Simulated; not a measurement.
C₅H₉O₂ (SMILES [CH2]C(C)OC(C)=O), doublet, geometry from GFN2-xTB. Base run: the program with B3LYP/6-31G**.

Geometry (Å):
```xyz
16

C     -1.9323    -0.8788    -1.0831
C     -1.1662    -0.1451    -0.0708
C     -1.7563     1.2256     0.2653
O      0.1907     0.0131    -0.5466
C      1.1768    -0.1167     0.3396
C      2.5198     0.0590    -0.3211
O      1.0098    -0.3619     1.5062
H     -1.4487    -1.6262    -1.6789
H     -2.9609    -0.6425    -1.2608
H     -1.0855    -0.7233     0.8734
H     -1.7700     1.8509    -0.6241
H     -2.7701     1.1047     0.6351
H     -1.1562     1.7103     1.0315
H      2.9057    -0.9245    -0.5830
H      2.4199     0.6521    -1.2245
H      3.2105     0.5250     0.3755
```
Charge 0, spin multiplicity 2.
Orbitals are unrestricted.
All else is at the program's defaults.
Base energy -346.36206 Eh.

Each row names what was changed in the base input (with any setting that the change needs).

```csv
change,ΔE vs base (eV),<S^2>
base,0.00,0.754
charge = 1; multiplicity = 3; reference = restricted open-shell,10.09,2.000
charge = 0; multiplicity = 4; reference = restricted open-shell,…,3.750
charge = 0; multiplicity = 6,15.08,8.761
charge = 1; multiplicity = 1,…,0.000
reference = restricted open-shell,…,0.750
charge = 0; multiplicity = 4,5.54,3.759
charge = 1; multiplicity = 3,10.01,2.008
charge = -1; multiplicity = 1,0.92,0.000
charge = 2; multiplicity = 2,23.08,0.755
charge = 2; multiplicity = 2; reference = restricted open-shell,23.13,0.750
```

What belongs in the gaps?


- charge = 0; multiplicity = 4; reference = restricted open-shell, ΔE vs base (eV): 5.65
- charge = 1; multiplicity = 1, ΔE vs base (eV): 8.22
- reference = restricted open-shell, ΔE vs base (eV): 0.04

All states are at the same geometry, so the differences are vertical. Another spin state of an ion may lie lower. Anions depend strongly on diffuse functions, and one that lies above the neutral species isn't bound at this level. A row whose <S^2> is well above S(S+1) is a mixture of spin states.
